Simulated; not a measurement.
## Which is lower?

Two relaxed structures of C2H5BN (charge +1), closed shell (PBE0-D4/def2-TZVP; forces vanish, vibrations not checked).

A:

```tsv
atom	x (Å)	y (Å)	z (Å)
C1	-1.7273	0.1929	1.6007
N2	0.7283	-0.4249	-1.0689
B3	0.5208	0.4928	0.1700
C4	-0.7170	0.3182	0.9467
H5	-2.6183	0.0894	2.1855
H6	1.4019	1.2587	0.3663
H7	1.5997	-0.9578	-0.9815
H8	0.8361	0.1377	-1.9191
H9	-0.0371	-1.0853	-1.2183
```

B:

```
atom    x (Å)    y (Å)    z (Å)
  C1  -1.6811   0.2644   1.5457
  N2  -0.7198   0.3145   0.9397
  B3   0.5720   0.3938   0.1578
  C4   0.7329  -0.4783  -1.0749
  H5  -2.5932   0.2175   2.1213
  H6   1.3103   1.2014   0.6146
  H7   1.7698  -0.8045  -1.1938
  H8   0.5652   0.2059  -1.9281
  H9   0.0438  -1.3147  -1.1822
```

Basis: def2-TZVPP; cores frozen in the correlated methods. B3LYP uses VWN-RPA correlation.

Question: Which structure is lower at CCSD(T), and by how much? (Judge from chemistry; the value comes from the calculation.)

Answer: By the calculation: B, by 0.077 eV (electronic energy, against the other). By their contacts, A is C₂H₅BN ([CH][C][BH][NH3]), total charge +1 and B is C₂H₅BN ([CH][N][BH][CH3]), total charge +1.

All methods give the same order:

| method | E(B) − E(A) (eV) |
| --- | --- |
| PBE-D4 | -0.043 |
| r2SCAN-D4 | -0.056 |
| PBE0-D4 | -0.046 |
| B3LYP-D4 | -0.062 |
| wB97M-V | -0.076 |
| HF | -0.213 |
| MP2 | -0.061 |
| CCSD | -0.113 |
| CCSD(T) | -0.077 |

T1 diagnostic: at most 0.014.

Labels in which every atom is bracketed show which atoms are joined, not bond orders.

For scale, one of the runs: CCSD(T)/def2-TZVPP, 194 basis functions, launched by `dft run in.yaml --threads 2 --pin off --events-out ev --progress --plain --max-ram 4352MiB`. The run took 54 s on 2 CPU threads of an Intel Xeon Platinum 8175M (shared host), with 2.3 GiB of host memory at its peak.
